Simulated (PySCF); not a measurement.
Computed data sheet: `C([C]([CH+]OC)C(F)(F)F)F` [radical]

Species: C₅H₆F₄O (charge +1 and doublet state).
Bonds: C1–O2, O2–C3, C3–C4, C4–C5, C5–F6, C4–C7, C7–F8, C7–F9, C7–F10. Hydrogens: H11, H12, H13 on C1; H14 on C3; H15, H16 on C5.

From GFN2-xTB geometry:

```
Point group of the GFN2-xTB geometry                  : C1
Rotational constants A, B, C of the GFN2-xTB geometry : 1.917, 0.863, 0.669 GHz
```

From UKS B3LYP, pcH-1 on C F H O, non-relativistic, mean-field spin-orbit, GIAO (PySCF):

```
Isotropic g value                                                      : 2.00409
Principal g values                                                     : 2.00236, 2.00404, 2.00587
Spin squared ⟨S²⟩                                                      : 0.756
Largest Mulliken spin population                                       : 0.54 on C4
Largest isotropic hyperfine couplings (means over sets of like nuclei) : 1H +135.8 (H15/H16), 13C +42.1 (C4), 1H +39.9 (H11/H12/H13), 17O -31.1 (O2), 13C -25.5 (C5) MHz
```

Monoisotopic mass of the ion (most abundant isotopes, electron mass counted): 158.0349 u.

g_iso is shifted by about +1770 ppm from the free-electron value 2.002319; the principal values span 0.0035. With B = h/(8π²I), that is 505.379 GHz u Å² over I, the principal moments of inertia are 263.7, 585.8 and 755.3 u Å² (most abundant isotopes); the inertial defect Ic − Ia − Ib is -94.2 u Å² (zero for a rigid planar frame, negative otherwise). ⟨S²⟩ is 0.006 above the pure-spin value S(S + 1) = 0.75. At 9.50 GHz, hν = g·μB·B₀ (B₀ the magnetic field) puts the centre of the isotropic spectrum, to first order, at 338.7 mT. The rotational constants make it an asymmetric top with κ = (2B − A − C)/(A − C) = -0.69, nearer the prolate limit (−1).

One conformer (not necessarily the lowest) at the GFN2-xTB geometry, without solvent or vibrations. Hyperfine couplings depend on the geometry, which wasn't re-optimised at a DFT level. The unpaired spin is shared among atoms: the largest Mulliken spin population is 0.54. Couplings of like nuclei are plain means over topologically equivalent atoms, as if these changed places fast (by rotation of a methyl-like group, say); in this geometry the members of some sets differ.

Conformer computed: `[CH3:1][O:2][CH+:3][C:4]([CH2:5][F:6])[C:7]([F:8])([F:9])[F:10]`: C1–O2–C3–C4 179°, O2–C3–C4–C5 0°, C3–C4–C5–F6 0°, C3–C4–C7–F8 29°.

Time and hardware: the PySCF run behind this (16 atoms in its input) needed 1.7 min of wall time on one thread of Arm Neoverse V1, with a peak memory of 1.1 GiB. The host was shared with other jobs, which can slow a run.
